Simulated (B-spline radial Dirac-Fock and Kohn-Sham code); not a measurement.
X-ray scattering factor of Lr⁵⁴⁺

System: the Lr⁵⁴⁺ ion in the configuration [Kr] 4d10 4f3.

Input of the calculation (task.json; shells as n, l, electrons):

```json
{"items": [{
  "Z": 103,
  "q": 54,
  "cfg": [[1, 0, 2], [2, 0, 2], [2, 1, 6], [3, 0, 2], [3, 1, 6], [3, 2, 10], [4, 0, 2], [4, 1, 6], [4, 2, 10], [4, 3, 3]],
  "A": 266,
  "rrms": 5.9465,
  "do": ["scatter"],
  "s": [0.0, 0.05, 0.1, 0.15, 0.2, 0.25, 0.3, 0.35, 0.4, 0.45, 0.5, 0.6, 0.7, 0.8, 0.9, 1.0, 1.1, 1.2, 1.4, 1.6, 1.8, 2.0, 2.5, 3.0, 3.5, 4.0, 5.0, 6.0],
  "pz": [0, 0.1, 0.14, 0.21, 0.3, 0.43, 0.62, 0.9, 1.3, 1.9, 2.7, 3.9, 5.6, 8.1, 12.0, 17.0, 24.0, 35.0, 50.0, 72.0, 100.0],
  "hv_scatter": [17479.3, 20000, 30000, 50000, 100000, 200000, 500000, 1000000]
}]}
```

Run with: `python xray_run.py task.json out`

These are calculated numbers from a radial B-spline solver; the model is configuration-average Dirac-Fock orbitals. f₀ is the Fourier transform of the spherical electron density, S the Waller-Hartree incoherent function, and s = sin θ/λ.

```
s (Å⁻¹)      f₀       S
      0  49.000   0.000
   0.05  48.962   0.030
    0.1  48.848   0.119
   0.15  48.659   0.266
    0.2  48.397   0.469
   0.25  48.062   0.727
    0.3  47.658   1.037
   0.35  47.188   1.396
    0.4  46.653   1.799
   0.45  46.059   2.244
    0.5  45.408   2.726
    0.6  43.956   3.785
    0.7  42.332   4.941
    0.8  40.576   6.162
    0.9  38.727   7.419
      1  36.825   8.686
    1.1  34.905   9.944
    1.2  33.002  11.178
    1.4  29.358  13.545
    1.6  26.071  15.756
    1.8  23.239  17.819
      2  20.886  19.751
    2.5  16.818  24.065
      3  14.390  27.634
    3.5  12.584  30.480
      4  10.945  32.742
      5   8.091  36.147
      6   6.219  38.671
```

f₀ starts at the number of electrons, 49, and has fallen to half at s ≈ 1.71 Å⁻¹. The sum of ⟨r²⟩ over the electrons is 2.066 bohr².
